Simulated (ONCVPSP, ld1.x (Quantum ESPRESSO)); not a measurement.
Hardness and transferability of assorted potentials

Generated with ld1.x 7.5 (TM, RRKJ, ultrasoft, PAW), atompaw 4.2 or ONCVPSP 4.0.1. The cutoff is in Ry: for ld1.x and atompaw files where the sum of valence levels is converged to 10 mRy in a Bessel basis, for ONCV files where the hardest occupied wave has 1 mHa per electron of residual kinetic energy. The error is the largest all-electron minus pseudo excitation energy over each file’s own test configurations (ionisations up to +4, promotions, holes and added fractions of an electron), all of which were solved. The labels leave out finer settings (local radius, basis sizes, second energies), which also bear on the numbers. Spin-polarised tests are not counted. The rows are a selection from randomly drawn settings: files with unsolved tests, undetermined cutoffs or missed reference levels are left out.

A true bound ghost makes a file unfit for plane-wave use even where its test errors are small: the radial tests pick states by their node count and pass the ghost by.

```csv
element,potential,cutoff (Ry),largest error (meV),bound ghosts
Cr,"ONCV, PBEsol, scalar-relativistic, rc 1.70/0.90/1.65 (spd), local smoothed, core correction yes, reference 3s2 3p6 3d5 4s0.5, qcut 6.4/9.5/7.5, projectors 2/3/3",78,+179,p
Mn,"ONCV, PBE, fully relativistic, rc 1.70/1.15/0.95 (spd), local d, core correction no, reference 3s2 3p6 3d5 4s2, qcut 6.8/11.5/12.1, projectors 2/2/0",139,-11,none
Mn,"ONCV, LDA (Perdew-Wang 92), scalar-relativistic, rc 2.65/1.00/1.80 (spd), local smoothed, core correction no, reference 3p6 3d5 4s2, qcut 2.4/6.7/9.6, projectors 2/1/2",89,-28,s
Te,"ONCV, PBE, fully relativistic, rc 1.90/1.65/1.45 (spd), local smoothed, core correction no, reference 4d10 5s1.75 5p4.25, qcut 3.2/5.1/9.4, projectors 2/1/2",170,+62,none
Hf,"ONCV, PBEsol, scalar-relativistic, rc 1.60/2.15/3.05/1.20 (spdf), local smoothed, core correction no, reference 4f14 5s2 5p6 5d2 6s1.5, qcut 8.4/7/5.1/13, projectors 2/2/2/1",155,-8.1,s
Re,"ONCV, PBE, fully relativistic, rc 1.75/1.15/2.00 (spd), local smoothed, core correction no, reference 5s2 5p6 5d6 6s1, qcut 6.9/7.6/6.2, projectors 2/2/2",164,+3.4,s
Hg,"ONCV, PW91, scalar-relativistic, rc 1.50/1.05/2.25 (spd), local smoothed, core correction no, reference 5s2 5p6 5d10 6s1.5, qcut 6/6.4/5.7, projectors 3/2/1",248,-12,none
Pb,"TM semilocal, PBEsol, scalar-relativistic, rc 2.05/2.65 (sp), local s, core correction yes, reference 6s2 6p0.5",25,-339,none
Po,"ONCV, LDA (Perdew-Wang 92), scalar-relativistic, rc 1.80/2.15/1.35/0.60 (spdf), local smoothed, core correction yes, reference 4f14 5d10 6s1.75 6p4.25, qcut 2.8/4.2/10/31.3, projectors 2/2/3/2",808,-13,"s, p"
```

Problem. Fill in the row for Lu: ONCV, LDA (Perdew-Wang 92), scalar-relativistic, rc 1.30/1.55/2.20/1.00 (spdf), local smoothed, core correction yes, reference 4f14 5s2 5p6 5d1, qcut 5.2/5/4.7/16.3, projectors 3/3/1/2.

Solution. cutoff 242 Ry, largest error -7.3 meV, bound ghosts: none.

Timing: 10 timed runs behind this needed 1.8 to 7.5 s of wall time each (median 4.8 s), on one thread (processor not recorded).
